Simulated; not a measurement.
The gradient vanishes at this geometry of iminoborane (point group C∞v).

```xyz
4

B      0.5662    -0.0075     0.0586
N     -0.6556     0.0088    -0.0674
H      1.7266    -0.0240     0.1779
H     -1.6372     0.0227    -0.1690
```
Charge 0, spin multiplicity 1.

Q: A frequency calculation with r2SCAN0/def2-TZVP, restricted follows. What does it show?

A: Minimum. Modes (cm⁻¹): 489, 489, 766, 766, 1883, 2926, 3944.
